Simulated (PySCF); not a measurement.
Computed with B3LYP-D3(BJ)/def2-TZVP // TPSS-D3(BJ)/def2-SVP run with PySCF 2.14.0. Isolated molecules, 0 K electronic values unless said otherwise. One relaxed conformer stands for a flexible species; it need not be the lowest. B3LYP has the VWN-RPA correlation part, as in Gaussian. 

Reference species: [Pt(CO)4] (neutral, multiplicity 1).

The HOMO is -7.57 eV and the LUMO is -1.41 eV.

Changed species: [Pt(CO)3(H2O)] (L = H2O; the reference has L = CO).

What does the change do to the HOMO and LUMO?

the HOMO increases by 0.09 eV, to -7.48 eV; the LUMO decreases by 1.57 eV, to -2.98 eV.
